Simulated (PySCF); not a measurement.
Stepwise substitution at one centre (In CH3-SH). All species are isolated molecules in the gas phase. One relaxed conformer stands for each flexible species; it need not be the lowest. Strings in code marks are SMILES.

The HOMO–LUMO gap from two functionals at the same geometries (PBE0-D4/def2-TZVP), both in PySCF: PBE-D3(BJ)/def2-TZVP and PBE0-D4/def2-TZVP. 

```tsv
species	PBE0-D4/def2-TZVP (eV)
0 of 3 CH3 replaced by SH	6.15
1 of 3 CH3 replaced by SH	6.09
2 of 3 CH3 replaced by SH (`[CH3][In]([SH])[SH]` (S–In–S–H torsion 180°, S–In–S–H torsion 0°))	6.20
```

What does PBE-D3(BJ)/def2-TZVP give for each?


- 0 of 3 CH3 replaced by SH: 4.27
- 1 of 3 CH3 replaced by SH: 4.21
- 2 of 3 CH3 replaced by SH (`[CH3][In]([SH])[SH]` (S–In–S–H torsion 180°, S–In–S–H torsion 0°)): 4.24
Over these rows, drawn at random from the members with no instability flagged (it was tested for open shells, ions and some series alone), PBE minus PBE0-D4: mean -1.91 eV, from -1.97 eV to -1.87 eV.
